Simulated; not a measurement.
In, configuration [Kr] 4d10 5s2 5p1. Calculated with a radial shooting solver on a logarithmic mesh with Libxc functionals: Dirac Kohn-Sham, PBE, spin-unpolarised, spherical densities, finite nucleus; open shells fill j = l - 1/2 first; Fermi nuclear charge, rms radius 4.6156 fm.

Radial electron density D(r) = 4 pi r^2 rho(r):

r (bohr)  D(r) (e/bohr)
0.001197          2.007
0.001609          3.351
0.00218           5.590
0.002955          9.142
0.003973          14.38
0.005385          22.10
0.007239          32.04
0.009811          44.02
0.01319           55.27
0.01788           62.73
0.02423           62.92
0.03257           57.63
0.04415           55.21
0.05936           64.06
0.08044           78.06
0.109             76.55
0.1466            59.98
0.1986            56.51
0.2671            65.51
0.362             50.65
0.4906            23.99
0.6595            19.95
0.8939            21.25
1.202             13.13
1.629             5.472
2.19              2.406
2.968             1.149
4.022            0.4547
5.407            0.1328
7.329           0.02574
9.853          0.003031
13.35         0.0001435

D(r) has 4 maxima, at r = 0.0210, 0.0922, 0.271, 0.806 bohr, and minima at 0.0414, 0.178, 0.594 bohr, inside which lie 2.05, 11.18, 29.01 electrons.

Cost: the calculation behind this took 0.13 s on one thread (processor not recorded).
